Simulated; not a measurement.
Results of a calculation; reference values are marked as such.
Correlation energies from several functionals, in hartree. Species: Rb [Kr] 5s1; Pr41+ [Ar]. Code: a radial shooting solver on a logarithmic mesh with Libxc functionals. Model: non-relativistic Kohn-Sham, LDA (Slater exchange, Perdew-Wang correlation), spin-polarised, spherical densities, point nucleus. Every spin shell is full or empty, so the densities are truly spherical. Functionals are evaluated on that one density, not self-consistently.

| functional | Rb | Pr41+ |
|---|---|---|
| PW92 | -3.3448 | -2.2154 |
| PZ | -3.3428 | -2.2217 |
| Chachiyo | -3.2971 | -2.1998 |
| PBE | -1.7976 | -0.88810 |
| PBEsol | -2.0546 | -1.0441 |
| LYP | -1.7835 | -0.93953 |
| P86 | -2.0484 | -1.2961 |
| PW91 | -1.9498 | -1.0450 |
| OP (B88) | -1.7205 | -0.94744 |
| r2SCAN | -1.8146 | -0.89968 |
| B95 | -2.1626 | -1.3493 |

Cost: of two timed runs behind this, the shorter took 0.26 s of wall time and the longer 0.43 s, on one thread (processor not recorded).
